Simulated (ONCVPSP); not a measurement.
## Logarithmic derivatives: Pt (Z = 78), ONCV

Pt (Z = 78), optimised norm-conserving Vanderbilt (ONCV), made with ONCVPSP 4.0.1 (PBEsol, scalar-relativistic). Core [Kr] 4d10 4f14, reference 5s2 5p6 5d10. Waves: 5s: rc 1.10 bohr, ncon 3, nbas 6, qcut 4.9 1/bohr, 1 projector; 5p: rc 1.25 bohr, ncon 3, nbas 6, qcut 5.4 1/bohr, 3 projectors, debl 2.9 Ha; 5d: rc 1.95 bohr, ncon 4, nbas 9, qcut 9.8 1/bohr, 2 projectors, debl 0.6 Ha. Local part: polynomial inside 1.10 bohr (lpopt 5, dvloc0 1 Ha). Core correction: Teter function, fcfact 1.75, rcfact 1.7.

The phase is arctan(r·R′/R) of the radial function R(r), unwrapped; energies in Ha, scanned from -5 to 5 Ha. A pole is an energy at which the radial function vanishes at the test radius. The pseudo phase is shifted by a multiple of π to meet the all-electron one at the reference energy, and phase errors are pseudo minus all-electron; the curves can meet again beyond the range given. Levels narrower than the energy grid can be missing from the lists of poles.

For each channel, where are the poles, and over which energies does the pseudopotential scatter like the atom?

| channel | radius (bohr) | reference energy (Ha) | poles, all-electron | poles, pseudo | unbroken range about the reference energy with phases within 0.05 rad | phase error 1 Ha above the reference energy (rad) |
| --- | --- | --- | --- | --- | --- | --- |
| s | 1.11 | -3.65 | 0.39 | -1.37, 2.24 | below -1.7 | -0.008 |
| p | 1.27 | -1.98 | 0.96 | 0.96 | the whole range | +0.000 |
| d | 1.98 | -0.16 | 0.57 | 0.57 | the whole range | -0.000 |

Note: ghosts flagged at negative energy: s at -23.1 eV; no localised positive-energy state flagged. A true bound ghost makes a file unfit for plane-wave use.

Phases in the d channel:

```
E (Ha)  all-electron  pseudo
 -4.96         1.376   1.376
 -4.48         1.363   1.363
 -4.00         1.347   1.347
 -3.52         1.327   1.327
 -3.04         1.300   1.300
 -2.56         1.264   1.264
 -2.08         1.208   1.208
 -1.60         1.109   1.109
 -1.12         0.880   0.880
 -0.64         0.049   0.049
 -0.16        -1.137  -1.137
  0.32        -1.483  -1.483
  0.80        -1.636  -1.636
  1.28        -1.754  -1.754
  1.76        -1.897  -1.897
  2.24        -2.160  -2.161
  2.72        -2.870  -2.875
  3.20        -3.887  -3.893
  3.68        -4.293  -4.297
  4.16        -4.457  -4.460
  4.64        -4.544  -4.547
```

Cost: the ONCVPSP run behind this took 3.6 s of wall time on one thread (processor not recorded).
